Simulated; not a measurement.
Values are calculated unless marked as measured or tabulated.
Task: The mean radii <r> (bohr) of the occupied orbitals of an atom or ion are listed with their occupations. Level of theory: Dirac Kohn-Sham, BLYP, spin-unpolarised, spherical densities, finite nucleus; Fermi nuclear charge, rms radius of each element as measured or else 0.836 A^(1/3) + 0.57 fm (a radial shooting solver on a logarithmic mesh with Libxc functionals).

orbital  occ.       <r>
1s1/2       2  0.009487
2s1/2       2   0.03886
2p1/2       2   0.02992
2p3/2       4   0.04369
3s1/2       2    0.1034
3p1/2       2   0.09522
3p3/2       4    0.1198
3d3/2       4    0.1019
3d5/2       6    0.1085
4s1/2       2    0.2219
4p1/2       2    0.2169
4p3/2       4    0.2615
4d3/2       4    0.2526
4d5/2       6    0.2642
4f5/2       6    0.2432
4f7/2       8    0.2486
5s1/2       2    0.4373
5p1/2       2    0.4429
5p3/2       4    0.5288
5d3/2       4    0.5557
5d5/2       6    0.5803
6s1/2       2    0.8619
6p1/2       2    0.9028
5f5/2       6    0.6516
5f7/2       8    0.6653
6p3/2       3     1.069
6d3/2       1     1.200

Name the element and its charge.

Result: Z = 114, flerovium, charge +14: Fl14+ in [Hg] 5f14 6p(1/2: 2, 3/2: 3) 6d(3/2: 1, 5/2: 0). The 1s radius gives Z: for a bare nucleus <r> = (2 gamma + 1)/(2Z) with gamma = sqrt(1 - (Z/c)^2), 0.009254 bohr for Z = 114, and screening makes it slightly larger (0.009487 here). The occupations add up to 100, and the charge is Z minus that.

Timing: the calculation behind this took 0.26 s (wall time) on one thread (processor not recorded).
